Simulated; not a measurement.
The gradient vanishes at this geometry of CH5NSi.

```xyz
8

C      1.4822    -0.1744     0.3226
N      0.3050    -0.5309     0.6334
Si    -1.1512     0.0635    -0.1681
H      2.3459    -0.5917     0.8713
H      1.7428     0.5471    -0.4814
H     -1.2629     1.5510    -0.0235
H     -1.1300    -0.2834    -1.6259
H     -2.3319    -0.5811     0.4719
```
Charge 0, spin multiplicity 1.

Q: Minimum or saddle, according to PBE-D3(BJ)/def2-TZVP, restricted?

A: First-order saddle, 189i cm⁻¹. Modes (cm⁻¹): 189i, 231, 433, 675, 692, 708, 896, 918, 924, 1072, 1178, 1476, 1688, 2143, 2152, 2197, 2863, 2961. The lowest imaginary mode moves mainly H5, H8, H6, H7. Stepping along it and relaxing lowers the energy by 1.97 kcal/mol: the bonds are kept (that point against this one: another conformation, C–N–Si–H torsions 0/121° against 60/180°), and the point group is then Cs (minimum). The finite-difference Hessian keeps the D3 coordination weights fixed.
